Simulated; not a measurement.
Values are calculated unless marked as measured or tabulated.
Bi II, configuration [Hg] 6p2. Level of theory: Dirac Kohn-Sham, PBE, spin-unpolarised, spherical densities, point nucleus; open shells fill j = l - 1/2 first (a radial shooting solver on a logarithmic mesh with Libxc functionals).

Normalised radial functions P(r) = r R(r) (large component), r in bohr:

```
   r/bohr * 5p3/2, o 6p1/2, + 6p3/2 (the largest magnitude, 1.19, reaches the edge; | marks zero, & curves that meet)
0.0006036                             &
0.0007027                             &
0.0008181                             &
  0.00096                             &
 0.001118                             &
 0.001301                             &
 0.001515                             &
 0.001763                             &
 0.002069                             &
 0.002409                             &
 0.002804                             &
 0.003265                             &
 0.003801                             &
  0.00446                             &*
 0.005192                             +&
 0.006045                             +&
 0.007037                             +&
 0.008258                             |&*
 0.009614                             |&*
  0.01119                             |& *
  0.01303                             |& *
  0.01517                             |+o *
   0.0178                             |+o  *
  0.02072                             | &   *
  0.02412                             | &   *
  0.02808                             | &    *
  0.03269                             | &    *
  0.03837                             | &    *
  0.04466                             | &    *
    0.052                             |o+  *
  0.06053                             o+ *
  0.07047                            o&
   0.0827                          *o+|
  0.09627                      *   o+ |
   0.1121                    *     &  |
   0.1305                   *      &  |
   0.1519                    *     +o |
   0.1782                        *   +o
   0.2075                             +*o
   0.2416                             | + o   *
   0.2812                             |   +o       *
   0.3274                             |   &          *
   0.3842                             | o+        *
   0.4473                            o|+   *
   0.5207                         & + |
   0.6062              *       o +    |
   0.7057      *              o+      |
   0.8281  *                   +o     |
   0.9641  *                     + o  |
    1.122      *                     +| o
    1.307            *                |  +   o
    1.533                  *          |       +  o
    1.785                      *      |           +  o
    2.078                          *  |             + o
    2.419                           * |              +o
    2.816                            *|             &
    3.305                             *          o +
    3.848                             *       o +
    4.479                             *     o+
    5.214                             *  o +
     6.07                             * o+
    7.124                             *&
    8.293                             &+
    9.655                             &
```

5p3/2: eigenvalue -96.271 eV, 3 radial nodes at r = 0.0708, 0.202, 0.489 bohr, <r> = 0.975 bohr, 90 % of the charge inside 1.41 bohr. 6p1/2: eigenvalue -12.542 eV, 4 radial nodes at r = 0.0619, 0.182, 0.435, 1.06 bohr, <r> = 2.60 bohr, 90 % of the charge inside 3.86 bohr. 6p3/2 (empty): eigenvalue -10.310 eV, 4 radial nodes at r = 0.0707, 0.201, 0.475, 1.18 bohr, <r> = 2.94 bohr, 90 % of the charge inside 4.36 bohr.

Run time: the calculation behind this took 0.21 s (wall time) on one thread (processor not recorded).
